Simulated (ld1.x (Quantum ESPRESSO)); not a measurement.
Before and after: RRKJ potential for At

| Property | Result |
| --- | --- |
| Element | At (Z = 85) |
| Generator | ld1.x (Quantum ESPRESSO) 7.5 |
| Type | norm-conserving RRKJ (Kleinman–Bylander form) |
| Functional | PBE |
| Relativity | scalar-relativistic |
| Frozen core | [Xe] 4f14 |
| Valence charge | 17 |
| Reference configuration | 5d10 6s2 6p5 |
| Partial waves | 6s (bound): rc 1.55 bohr; 6p (bound): rc 1.80 bohr; 5d (bound): rc 1.10 bohr |
| Local potential | the d channel |
| Core correction | a·sin(br)/r model core inside 0.60 bohr |
| rho0 | 0.001 |

Change: local potential the s channel.

Cutoffs: the cutoffs (Ry, on a coarse ladder) from which the occupation-weighted sum of valence levels, in a spherical-Bessel basis at the reference potential, stays within 10 and 1 mRy of its value at 400 Ry; they do not see the model core or the augmentation charge, which bear on the density cutoff. Errors are all-electron minus pseudo energies relative to the spin-unpolarised reference configuration.

**Question.** How do hardness, ghosts and transferability respond?

**Answer.** The potential gets harder (110 Ry and 160 Ry → 140 Ry and 230 Ry); the bound ghost in p, s disappears; the number of tests that count goes from 6 to 7; of the 6 tests that both files solve, the error grows in 0 and shrinks in 6 by more than 15 % and 0.3 meV (median size 45.0 → 4.2 meV); the range in which the s phases agree narrows (upper end 4.7 → 2.7); the range in which the d phases agree narrows (upper end 3.4 → 1.0). In the separable form a ghost depends on how the local part lies against the semilocal potential of the channel, so the choice of the local part can create or remove one.

```csv
quantity,base,changed
"cutoff, loose",110 Ry,140 Ry
"cutoff, tight",160 Ry,230 Ry
loose cutoff by channel (10 mRy a level),"s 25 Ry, p 30 Ry, d 50 Ry","p 25 Ry, d 120 Ry, s 35 Ry"
bound ghosts,"s, p",none
"tests counted (converged, no solver errors)",6 of 7,7 of 7
"error for 5d10 6s2 6p4, meV [ΔE 10.48 eV]",-13,-2.8
"error for 5d10 6s2 6p3, meV [ΔE 29.19 eV]",-44,-3.8
"error for 5d10 6s2 6p2, meV [ΔE 56.81 eV]",-82,-4.6
"error for 5d10 6s1 6p5, meV [ΔE 24.02 eV]",-46,-1.3
"error for 5d10 6s2 6p1, meV [ΔE 93.93 eV]",-103,-14
"error for 5d10 6s1 6p6, meV [ΔE 12.87 eV]",-18,-6.2
s: phases at 1.94 bohr within 0.05 rad from the reference energy up to (Ry; the scan ends near 5),4.7,2.7
p: phases at 1.94 bohr within 0.05 rad from the reference energy up to (Ry; the scan ends near 5),to the end of the scan,4.4
d: phases at 1.94 bohr within 0.05 rad from the reference energy up to (Ry; the scan ends near 5),3.4,1.0
```

Base: Tests not counted: 5d9 6s2 6p5 (solver errors, printed error -2462 eV). A true bound ghost makes a file unfit for plane-wave use even where its test errors are small: the radial tests pick states by their node count and pass the ghost by. Where a test does run into it, the solver fails or the error is huge.

Of two timed runs behind this, the shorter took 1.5 s of wall time and the longer 2.7 s, on one thread (processor not recorded).
